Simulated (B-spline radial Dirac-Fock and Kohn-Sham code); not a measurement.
Widths and yields of inner-shell holes in Bh⁺

System: Bh⁺, configuration [Rn] 5f14 6d4 7s2 (predicted ground configuration).

The run's input, task.json:

```json
{"items": [{
  "Z": 107,
  "q": 1,
  "cfg": [[1, 0, 2], [2, 0, 2], [2, 1, 6], [3, 0, 2], [3, 1, 6], [3, 2, 10], [4, 0, 2], [4, 1, 6], [4, 2, 10], [4, 3, 14], [5, 0, 2], [5, 1, 6], [5, 2, 10], [5, 3, 14], [6, 0, 2], [6, 1, 6], [6, 2, 4], [7, 0, 2]],
  "A": 270,
  "rrms": 5.9733,
  "do": ["binding", "quiet", "decay"],
  "holes": ["K", "L1", "L2", "L3", "M1", "M2", "M3", "M4", "M5", "N1", "N2", "N3", "N4", "N5", "N6", "N7"]
}]}
```

Launch: `python xray_run.py task.json out`

The computed values come from a radial atomic solver: one-electron (LDA, Dirac) transition rates at Dirac-Fock energies.

Partial widths are in eV. Coster-Kronig decay leaves a hole in the same principal shell; its rates are the weakest part of the model, often 1.5 to 2.5 times too large and more for N holes. Holes without an open Auger channel, or with an unreliable SCF state, are not listed.

```tsv
hole	radiative	Auger	Coster-Kronig	total	fluorescence yield	lifetime (fs)
K (1s)	165	2.90	0	168	0.983	0.00393
L1 (2s)	5.52	2.49	12.5	20.5	0.270	0.0322
L2 (2p1/2)	9.00	3.19	2.47	14.7	0.614	0.0449
L3 (2p3/2)	7.22	5.51	0	12.7	0.567	0.0517
M1 (3s)	0.315	2.04	19.2	21.6	0.0146	0.0305
M2 (3p1/2)	0.309	2.11	15.0	17.4	0.0178	0.0378
M3 (3p3/2)	0.348	3.43	10.2	14.0	0.0249	0.0470
M4 (3d3/2)	0.496	4.76	0.624	5.87	0.0844	0.112
M5 (3d5/2)	0.447	5.17	0	5.61	0.0796	0.117
N1 (4s)	0.0255	0.786	13.6	14.4	0.00176	0.0456
N2 (4p1/2)	0.0289	0.831	14.3	15.2	?	?
N3 (4p3/2)	0.0181	1.00	10.0	11.0	0.00164	0.0597
N4 (4d3/2)	0.0134	1.19	5.06	6.27	0.00213	0.105
N5 (4d5/2)	0.0106	1.35	5.56	6.91	0.00153	0.0952
N6 (4f5/2)	0.000482	1.26	0.000716	1.26	0.000382	0.521
N7 (4f7/2)	0.000415	1.33	0	1.33	0.000311	0.494
```

Q: What are the fluorescence yield and the lifetime of the N2 (4p1/2) hole?

A: The yield is the radiative width over the total, 0.00190, and the lifetime is ħ/Γ = 0.0433 fs.
